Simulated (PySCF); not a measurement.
An unknown gives this computed stick spectrum. The calculation used PySCF 2.14.0, density-fitted response routines, TDDFT wB97X-D/def2-SVPD, vertical, gas phase, core orbitals frozen in the response. Geometries: PBE0-D3(BJ)/def2-SVP, one conformer each. Relativistic effects are left out although some hold elements past zinc.

| state | λ (nm) | f |
| --- | --- | --- |
| S1 | 192.9 | 0.058 |
| S2 | 190.6 | 0.039 |
| S3 | 184.9 | 0.158 |
| S4 | 182.2 | 0.040 |
| S5 | 179.6 | 0.087 |
| S6 | 177.9 | 0.147 |
| S7 | 161.0 | 0.0087 |
| S8 | 158.2 | 0.029 |
| S9 | 157.4 | 0.037 |
| S10 | 155.3 | 0.022 |

Triplets computed (Tamm–Dancoff): 5.44, 5.58, 5.70, 5.83 eV.

Orbital energies (eV): HOMO-3 -11.38, HOMO-2 -10.76, HOMO-1 -9.32, HOMO -9.17, LUMO 1.53, LUMO+1 1.78, LUMO+2 1.98.

Task: Which structure fits?
A. `C[C@@]([AsH2])(C[AsH2])C(F)F`
B. `[AsH2]Cc1ccncc1`
C. `CC[Se]C[C@@H](C)F`

Result: A. Its S1, at 6.43 eV, is the highest among the candidates; the nearest of the others has S1 at 5.08 eV. S1 is HOMO→LUMO (66%), HOMO-1→LUMO (13%). Löwdin shares by element: HOMO arsenic 64%, carbon 9% or more, hydrogen 5% or more (atoms not listed hold the other 22%); LUMO arsenic 43%, carbon 9% or more, hydrogen 9% or more (atoms not listed hold the other 40%). At the same level the other candidates give, for their lowest levels:
- `[AsH2]Cc1ccncc1`: 244 nm (f 0.010); 232 nm (f 0.000); 227 nm (f 0.020); 215 nm (f 0.222); 193 nm (f 0.019); T1 4.22 eV; HOMO -8.93, LUMO 0.72 eV
- `CC[Se]C[C@@H](C)F`: 257 nm (f 0.000); 209 nm (f 0.023); 197 nm (f 0.048); 184 nm (f 0.032); 175 nm (f 0.026); HOMO -8.12, LUMO 1.58 eV

The values belong to the conformer `[CH3:1][C@@:2]([AsH2:3])([CH2:4][AsH2:5])[CH:6]([F:7])[F:8]`: C1–C2–C4–As5 -61°, C1–C2–C6–F7 59°, H–As3–C2–C1 -46°, H–As3–C2–C1 46°, H–As5–C4–C2 179°, H–As5–C4–C2 -88°.

Without π bonds the low states may be Rydberg-like; a valence basis with one diffuse set may place them up to an eV too high.

Run times: 3 timed runs behind this (TDDFT wB97X-D/def2-SVPD; inputs of 16 to 18 atoms) took 3.5 to 10 min of wall time each, on one thread of Arm Neoverse N1 (where recorded). Some hosts were shared, so the times are rough.
